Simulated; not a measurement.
Values are calculated unless marked as measured or tabulated.
Q: No+, configuration [Rn] 5f14 7p1 (not the ground configuration). Level of theory: scalar-relativistic Kohn-Sham, PBE, spin-polarised, spherical densities, finite nucleus; open shells are filled with parallel spins first (spin-orbit coupling, left out, can overturn this in heavy ions); Fermi nuclear charge, rms radius 5.9 fm (estimated from 0.836 A^(1/3) + 0.57 fm) (a radial shooting solver on a logarithmic mesh with Libxc functionals). Some entries of the table are withheld. Estimate them.

orbital,occ.,eigenvalue (Ry),<1/r> (bohr^-1),<r> (bohr)
1s up,1,-11020.89,149.8,0.01161
1s down,1,-11020.89,149.8,0.01161
2s up,1,-2147.733,35.39,0.04870
2s down,1,-2147.733,35.39,0.04870
2p up,3,-1709.943,27.63,0.04691
2p down,3,-1709.943,27.63,0.04691
3s up,1,-559.7603,12.89,0.1261
3s down,1,-559.7603,12.89,0.1261
3p up,3,-440.9914,10.75,0.1329
3p down,3,-440.9914,10.75,0.1329
3d up,5,-353.9956,9.832,0.1216
3d down,5,-353.9955,9.832,0.1216
4s up,1,-151.0346,5.651,0.2703
4s down,1,-151.0344,5.651,0.2703
4p up,3,-112.4136,4.814,0.2959
4p down,3,-112.4135,4.814,0.2959
4d up,5,-79.25389,4.337,0.3056
4d down,5,-79.25370,4.337,0.3056
4f up,7,-46.15331,3.996,0.2945
4f down,7,-46.15318,3.996,0.2945
5s up,1,-35.33504,2.627,0.5456
5s down,1,-35.33486,2.627,0.5456
5p up,3,-22.87950,2.217,0.6212
5p down,3,-22.87946,2.217,0.6212
5d up,5,-11.42547,1.864,0.7161
5d down,5,-11.42531,1.864,0.7161
6s up,1,-5.33890,(1),(2)
6s down,1,-5.33669,(3),(4)
6p up,3,-2.54173,0.8298,1.556
6p down,3,-2.53710,0.8308,1.553
5f up,7,-1.08265,1.282,1.051
5f down,7,-1.08088,1.283,1.049
7p up,1,-0.47078,0.2573,(5)

A: 
(1) 6s up <1/r> (bohr^-1): 1.103
(2) 6s up <r> (bohr): 1.206
(3) 6s down <1/r> (bohr^-1): 1.103
(4) 6s down <r> (bohr): 1.206
(5) 7p up <r> (bohr): 4.742

Cost: the run behind this needed 0.47 s on one thread (processor not recorded).
